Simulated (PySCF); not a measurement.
A PySCF script (with the pyscf-properties extension) for the NMR shieldings of SMILES CC[BH2-][NH2+]CCC, C₅H₁₆BN, on a GFN2-xTB geometry:

```python
import basis_set_exchange as bse
import numpy as np
from pyscf import gto, dft
from pyscf.prop import nmr

atoms = """
C    -2.997434    0.743157    0.939545
C    -2.690773    0.444785   -0.530423
B    -1.444728   -0.574468   -0.782437
N    -0.125955    0.181036   -0.153360
C     1.140122   -0.530201   -0.302189
C     2.315779    0.218048    0.324052
C     3.619504   -0.550156    0.144366
H    -3.115022   -0.184707    1.496088
H    -3.918432    1.317437    1.045092
H    -2.200990    1.324715    1.409329
H    -2.536967    1.399301   -1.047407
H    -3.588746    0.010007   -0.974111
H    -1.206899   -0.730783   -1.941369
H    -1.545918   -1.601220   -0.183453
H    -0.340878    0.323447    0.829525
H    -0.078595    1.092752   -0.600261
H     1.026772   -1.512986    0.159739
H     1.313481   -0.685646   -1.369080
H     2.410205    1.203784   -0.139892
H     2.127293    0.367477    1.390775
H     4.447291   -0.008469    0.594817
H     3.552692   -1.528919    0.612758
H     3.833447   -0.691408   -0.912024
"""
names = dict.fromkeys(["C", "B", "N", "H"], "pcSseg-1")
basis = {el: gto.basis.parse(bse.get_basis(n, elements=[el], fmt="nwchem")) for el, n in names.items()}
mol = gto.M(atom=atoms, basis=basis, charge=0, verbose=0)
mf = dft.RKS(mol, xc="PBE0")
mf.grids.level = 2
mf.grids.alignment = dft.numint.BLKSIZE   # the property module wants whole blocks of grid points
mf.conv_tol = 1e-9
mf.kernel()

calc = nmr.RKS(mf)   # GIAO
C = mf.mo_coeff
Co = C[:, mf.mo_occ > 0]
resp = mf.gen_response(singlet=True, hermi=2)
def vind(x):   # induced exchange potential for any number of trial vectors
    d = np.einsum("pi,xij,qj->xpq", C, 2 * x.reshape(-1, C.shape[1], Co.shape[1]), Co, optimize=True)
    return np.einsum("xpq,pi,qj->xij", resp(d - d.transpose(0, 2, 1)), C, Co, optimize=True).ravel()
mo1, _ = nmr.rhf.solve_mo1(calc, with_cphf=vind)
sigma = calc.kernel(mo1)
for i, s in enumerate(sigma):   # ppm
    w = np.linalg.eigvalsh((s + s.T) / 2)
    print("%2d %-2s iso %8.1f  s11 %8.1f  s22 %8.1f  s33 %8.1f" % (i, mol.atom_pure_symbol(i), w.mean(), *w))
```

Task: Give the expected output.

Result: 
```
 0 C  iso    171.1  s11    156.8  s22    169.8  s33    186.7
 1 C  iso    171.9  s11    167.5  s22    171.0  s33    177.1
 2 B  iso    114.9  s11     99.0  s22    113.8  s33    131.9
 3 N  iso    197.0  s11    175.1  s22    201.0  s33    215.0
 4 C  iso    135.0  s11    105.6  s22    130.2  s33    169.4
 5 C  iso    156.9  s11    141.5  s22    157.1  s33    172.2
 6 C  iso    173.6  s11    164.5  s22    168.0  s33    188.3
 7 H  iso     30.8  s11     26.9  s22     28.8  s33     36.8
 8 H  iso     30.2  s11     25.2  s22     27.7  s33     37.7
 9 H  iso     31.3  s11     26.6  s22     31.5  s33     35.9
10 H  iso     31.6  s11     27.8  s22     30.0  s33     36.9
11 H  iso     31.0  s11     25.9  s22     29.2  s33     37.8
12 H  iso     29.5  s11     25.8  s22     30.5  s33     32.3
13 H  iso     29.8  s11     26.1  s22     30.0  s33     33.1
14 H  iso     28.6  s11     20.8  s22     29.1  s33     36.0
15 H  iso     29.5  s11     22.8  s22     29.4  s33     36.5
16 H  iso     29.0  s11     23.9  s22     30.6  s33     32.4
17 H  iso     28.9  s11     23.8  s22     30.4  s33     32.4
18 H  iso     30.3  s11     25.6  s22     30.5  s33     34.8
19 H  iso     30.3  s11     25.5  s22     30.5  s33     34.7
20 H  iso     30.4  s11     25.7  s22     27.6  s33     37.9
21 H  iso     30.8  s11     26.3  s22     29.0  s33     37.0
22 H  iso     30.8  s11     26.3  s22     28.9  s33     37.0
```

These numbers come from an equivalent density-fitted implementation of the same equations, which agrees with the script to about 0.01 ppm for H and up to a few tenths of a ppm for heavy atoms, so last digits may differ.

Size and cost of the density-fitted run: 199 basis functions, 30 s wall time on 1 thread of an Intel Xeon Platinum 8488C, shared host; peak memory 0.88 GiB.
